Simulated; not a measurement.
Coupled-cluster diagnostics for B₃C.

Geometry of the doublet (r2SCAN-D4/def2-TZVP):

Cartesian coordinates in Å:
```
B 0.6846 -1.0850 -1.1419
B -0.2614 1.2224 0.2453
B -0.5495 -0.0774 1.1398
C 0.1263 -0.0599 -0.2431
```

Correlated methods freeze 4 core orbitals. Another isomer (doublet) lies 1.22 eV lower at PBE0-D4/def2-TZVP; other spin states weren't run for this one.

Problem. Estimate the CCSD(T) correlation energy, the shares of MP2 and (T), T1 and the reference's ⟨S²⟩ for: charge 0, doublet, own geometry in def2-TZVPP; and the rough time on 4 threads of Arm Neoverse V2 on a shared host.

Solution. 
```json
{"state": "charge 0, doublet, own geometry", "basis": "def2-TZVPP", "correlation (eV)": "-11.141", "MP2 share (%)": "82.0", "(T) share (%)": "6.9", "T1": "0.097", "⟨S²⟩ (pure)": "1.70 (0.75)", "wall time": "9.5 s", "remarks": "large T1, spin-contaminated"}
```
Customary marks for T1 are 0.02 (closed shells), 0.045 (open shells) and about 0.05 (3d metals). T1 exceeds 0.02 in 1 of 1 rows and 0.045 in 1; the higher it lies, the less the single-reference result can be trusted.
